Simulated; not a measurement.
`C=[CH][GeH]([OH])[SH]` → `[OH][GeH]` + `C=CS`  (germylene formation by 1,1-elimination)

Isolated molecules relaxed with PBE0-D4/def2-TZVP; ΔE leaves out vibrations. CCSD(T)/CBS is the MP2 limit (def2-TZVPP, def2-QZVPP) plus CCSD(T) − MP2 in def2-TZVPP, frozen cores. This one scheme is used for every species. Functionals use def2-TZVPP. For Ge outer-core shells are correlated without core-valence functions, which leaves a few kJ/mol of doubt a bond. Scalar relativity is left out up to krypton. One conformer a species, not always the lowest.

Task: Is it downhill or uphill in electronic energy at CCSD(T)/CBS, and by how much? (Estimate.)

Result: Computed: Uphill: ΔE = +199.4 kJ/mol.

Task: What do these levels give: PBE-D4, r2SCANh-D4, CAM-B3LYP-D4, ωB97M-V, PBE-QIDH, PBE, revPBE, r2SCAN, HF/def2-SVP, CCSD/def2-SVP, HF/def2-QZVPP, CCSD/CBS(def2)? (An estimate is asked.)

Result: the program gave: PBE-D4 177.9, r2SCANh-D4 204.7, CAM-B3LYP-D4 187.0, ωB97M-V 188.3, PBE-QIDH 217.8, PBE 167.4, revPBE 151.2, r2SCAN 197.0, HF/def2-SVP 197.9, CCSD/def2-SVP 191.1, HF/def2-QZVPP 187.2, CCSD/CBS(def2) 197.6 kJ/mol.

Largest T1 diagnostic among the species: 0.016.

The D4 term adds +16.7 kJ/mol with B3LYP and +9.4 kJ/mol with PBE0; it sums over pairs of atoms, weighted by their polarisabilities, and B3LYP, whose exchange is more repulsive, gets the larger term. From BLYP to BHLYP (50 % exact exchange), in def2-TZVPP and without D4, ΔE moves by +49.7 kJ/mol. In def2-TZVPP, CCSD(T) changes the Hartree–Fock value by +17.7 kJ/mol (the triples alone add +1.8 kJ/mol) and MP2 changes it by +32.2 kJ/mol.

B3LYP here is the variant with VWN-RPA as its local correlation; programs differ in this.

Wall-clock times of runs on species here (4 to 11 atoms): PBE-D4/def2-TZVPP single point (3 runs), 0.7 to 1.2 s each on 2 to 4 threads; CCSD(T)/def2-QZVPP single point (2 runs), 2 s to 5.6 min each on 2 to 4 threads, plus one NVIDIA H100 GPU for one of the runs. They ran on various AMD EPYC and Intel Xeon processors. The hosts and some GPUs were shared, so the times are rough. The program was a development build.
